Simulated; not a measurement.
The numbers below are computed, except where a source is named.
All-electron atom: At56+ in [Ar] 3d10 4s1 (the NIST ground configuration). Level of theory: non-relativistic Kohn-Sham, PBE, spin-polarised, spherical densities, point nucleus; open shells are filled with parallel spins first (spin-orbit coupling, left out, can overturn this in heavy ions); relativity is left out, which matters for an element this heavy (a radial shooting solver on a logarithmic mesh with Libxc functionals).

Unscreened Slater integrals over Kohn-Sham orbitals (hartree). They are taken over the spin-up orbitals.

| integral | value |
|---|---|
| F0(4s,4s) | 2.5639 |
| F0(4s,3d) | 3.2413 |
| G2(4s,3d) | 0.29354 |
| F0(4s,3p) | 3.1625 |
| G1(4s,3p) | 0.33075 |
| F0(4s,3s) | 3.1273 |
| G0(4s,3s) | 0.24844 |
| F0(3d,3d) | 6.0216 |
| F2(3d,3d) | 3.1113 |
| F4(3d,3d) | 2.0120 |
| F0(3d,3p) | 5.4955 |
| F2(3d,3p) | 2.6262 |
| G1(3d,3p) | 2.7319 |
| G3(3d,3p) | 1.8443 |
| F0(3d,3s) | 5.3093 |
| G2(3d,3s) | 1.9315 |
| F0(3p,3p) | 5.1860 |
| F2(3p,3p) | 2.6178 |
| F0(3p,3s) | 5.0323 |
| G1(3p,3s) | 3.2162 |
| F0(3s,3s) | 4.9079 |

Time and hardware: the calculation behind this needed 0.15 s (wall time) on one thread (processor not recorded).
